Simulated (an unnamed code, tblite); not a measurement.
Forces on LaMe3 (C3H9La) at its PBE0-D4/def2-SVP geometry. Charge 0, multiplicity 1.

In the def2 sets La takes a core potential; there is no spin–orbit coupling. The xTB rows come from tblite.

GFN1-xTB (tblite), largest force 0.53 eV/Å:

```xyz
13
positions Å, forces eV/Å
La    0.538    0.221    0.848   -0.107   -0.042   -0.168
C     0.449    2.106   -0.780    0.218    0.397    0.086
H     0.960    1.846   -1.727   -0.153    0.191    0.213
H     0.922    3.037   -0.407   -0.222   -0.047   -0.472
H    -0.597    2.363   -1.038    0.303    0.004    0.021
C    -1.838   -0.364    1.315   -0.172    0.007    0.429
H    -2.076   -0.438    2.396   -0.347   -0.079   -0.388
H    -2.100   -1.342    0.865   -0.008    0.260    0.159
H    -2.533    0.384    0.885    0.090   -0.267    0.179
C     1.458   -1.712   -0.425    0.381   -0.235    0.161
H     0.753   -2.566   -0.428    0.283    0.156   -0.063
H     2.419   -2.092   -0.021   -0.253   -0.198   -0.421
H     1.643   -1.443   -1.483   -0.012   -0.148    0.264
```

GFN2-xTB (tblite), largest force 0.75 eV/Å:

```
La -0.256 -0.100 -0.403
C 0.095 0.662 -0.321
H -0.150 -0.015 0.352
H -0.130 -0.219 -0.135
H 0.313 -0.186 0.158
C -0.644 -0.146 0.346
H 0.021 0.012 -0.292
H 0.204 0.328 0.102
H 0.319 -0.198 0.104
C 0.438 -0.575 -0.205
H 0.163 0.343 0.051
H -0.255 0.069 -0.139
H -0.117 0.025 0.381
```

PBE-D4/def2-TZVP (unnamed code), largest force 0.18 eV/Å:

```
La 0.080 0.039 0.123
C -0.023 0.106 -0.132
H -0.029 0.006 0.061
H -0.026 -0.065 -0.007
H 0.059 -0.019 0.023
C -0.176 -0.039 -0.004
H 0.033 0.008 -0.069
H 0.023 0.057 0.030
H 0.056 -0.045 0.026
C 0.046 -0.139 -0.102
H 0.038 0.059 0.002
H -0.070 0.042 -0.017
H -0.012 -0.008 0.065
```

Wall-clock times with 13 atoms in the input: PBE-D4/def2-TZVP single point in the unnamed code, 2.2 s on 4 threads, on Arm Neoverse V2. Each time covers all that its run computed. The hosts were shared with other jobs. The unnamed code was a development build.
